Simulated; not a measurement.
Results of a calculation; reference values are marked as such.
Species: Cf I. Configuration: [Rn] 5f10 7s2.

Level of theory: scalar-relativistic Kohn-Sham, MS2 meta-GGA, spin-polarised, spherical densities, finite nucleus; open shells are filled with parallel spins first (spin-orbit coupling, left out, can overturn this in heavy ions); meta-GGA in the generalised Kohn-Sham scheme; Fermi nuclear charge, rms radius 5.84 fm (estimated from 0.836 A^(1/3) + 0.57 fm) (a radial shooting solver on a logarithmic mesh with Libxc functionals).

Energy parts (eV):
total: -895595.53
kinetic: 1082699.06
electron-nucleus: -2294368.18
Hartree: 330436.94
exchange-correlation: -14363.35

Orbitals (lengths in bohr, moments of r in powers of bohr; r(max) is where P^2 peaks; r(90%) holds 90 % of the orbital's charge):
orbital  occ.  eigenvalue (eV)  r(90%)    r(max)
1s up       1        -135562.5  0.0231  0.007206
1s down     1        -135562.5  0.0231  0.007206
2s up       1        -25995.43  0.0815   0.04367
2s down     1        -25995.41  0.0815   0.04367
2p up       3        -21079.89  0.0809   0.03806
2p down     3        -21079.87  0.0809   0.03806
3s up       1        -6699.719   0.197    0.1241
3s down     1        -6699.354   0.197    0.1241
3p up       3        -5353.065   0.210    0.1285
3p down     3        -5352.619   0.210    0.1285
3d up       5        -4295.377   0.198    0.1055
3d down     5        -4294.982   0.198    0.1055
4s up       1        -1771.989   0.412    0.2757
4s down     1        -1771.733   0.412    0.2757
4p up       3        -1332.639   0.452    0.2975
4p down     3        -1332.418   0.452    0.2976
4d up       5        -928.7599   0.479    0.3001
4d down     5        -928.4486   0.479    0.3002
4f up       7        -516.1449   0.485    0.2578
4f down     7        -515.6051   0.485    0.2579
5s up       1        -402.9991   0.831    0.5639
5s down     1        -401.4094   0.830    0.5635
5p up       3        -264.1745   0.947    0.6299
5p down     3        -262.1701   0.946    0.6291
5d up       5        -127.9395    1.12    0.7039
5d down     5        -125.5735    1.12    0.7024
5f up       7          -5.0639    1.92    0.8719
5f down     3          -2.8202    2.02    0.8726
6s up       1         -56.8645    1.85     1.187
6s down     1         -54.8162    1.87     1.190
6p up       3         -24.8867    2.40     1.442
6p down     3         -23.4065    2.44     1.451
6d up       0          -0.8838    6.10     2.319
6d down     0          -0.5242    6.96     2.469
7s up       1          -4.0899    5.80     3.269
7s down     1          -3.9302    5.93     3.348
7p up       0          -0.7676    9.50     4.712

The highest occupied level is 5f down at -2.820 eV. The spin density at the nucleus is 8.01 e/bohr^3 (1s 0.06, 2s -2.37, 3s -21.32, 4s 19.30, 5s -48.97, 6s 45.73, 7s 15.59). Summed over all electrons, <r^2> = 91.04 bohr^2, which gives a Langevin (diamagnetic) susceptibility term of -72.1 x 10^-6 cm^3/mol. For comparison, the ionisation energy in NIST's Atomic Spectra Database is 6.282 eV (measured). In exact Kohn-Sham theory the highest level is minus the ionisation energy, but local and semilocal functionals leave it too shallow, through self-interaction and a potential that decays too fast; potentials with the right tail come closer.

The run behind this needed 0.44 s on one thread (processor not recorded).
